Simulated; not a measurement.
Harmonic frequencies (cm⁻¹) at PBE0-D4/def2-TZVP from the program: 189, 202, 502, 554, 618, 807, 828, 906, 964, 1067, 1154, 1250, 1347, 1427, 1455, 1635, 2609, 3029, 3067, 3611, 3718.

Each molecule was computed in one conformer, which needn't be the lowest.

**Question.** Which molecule is it?
A. `CNBF`
B. `FC1=C[NH][AlH][O]1`
C. `NCBF`
D. `NBCF`

**Answer.** D.

Wall-clock times of runs on species here: PBE0-D4/def2-TZVP vibrational analysis (4 runs), 99 s to 2.4 min each. They ran on 2 to 4 threads of various AMD EPYC and Arm Neoverse processors. Shared hosts; development build.
